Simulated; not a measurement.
**Telling isomers of CH8AlBOSi apart by their spectra**

These gas-phase data were calculated for one isomer of CH8AlBOSi at B3LYP/6-31G* (harmonic, unscaled wavenumbers; equilibrium rotational constants with average atomic masses):

* rotational constants: 6.898, 1.237, 1.141 GHz
* all wavenumbers above 1500 cm⁻¹: 3094, 3035, 2633, 2560, 2239, 2236, 2233, 1970

Candidates:

(1) `B[O][AlH][CH2][SiH3]`, a singlet
(2) `[AlH2][O]BC[SiH3]`, a singlet
(3) `CB[O][AlH][SiH3]`, a singlet

**Question.** Assign the data to one candidate and say why.

**Answer.** Candidate (1). 2 modes lie between 2350 and 2900 cm⁻¹, one for each B–H bond, while (2) has 1, (3) has 1.

The same quantities for all candidates:

```
     rotational constants (GHz)                           wavenumbers above 1500 cm⁻¹  E above the lowest, B3LYP/6-31G* (kcal/mol)
(1)         6.898, 1.237, 1.141        3094, 3035, 2633, 2560, 2239, 2236, 2233, 1970                                          3.9
(2)         8.022, 1.106, 1.031        3094, 3039, 2578, 2245, 2240, 2235, 1983, 1970                                          2.9
(3)         6.645, 1.117, 1.021  3111, 3076, 3025, 2571, 2229, 2223, 2214, 1944, 1508                                          0.0
```

Each candidate is one conformer. Programs: an electronic-structure code.

Run times: 6 timed runs behind this (inputs of 13 atoms) took 1.9 to 3.6 min of wall time each (median 2.5 min), on 2 threads of Intel Xeon at 2.7 GHz. Launch command: `dft run input.yaml --threads 2 --pin off --max-ram 4350MiB --events-out events.jsonl --progress --plain --runs-dir runs`. The hosts were shared, and the program was a development build.
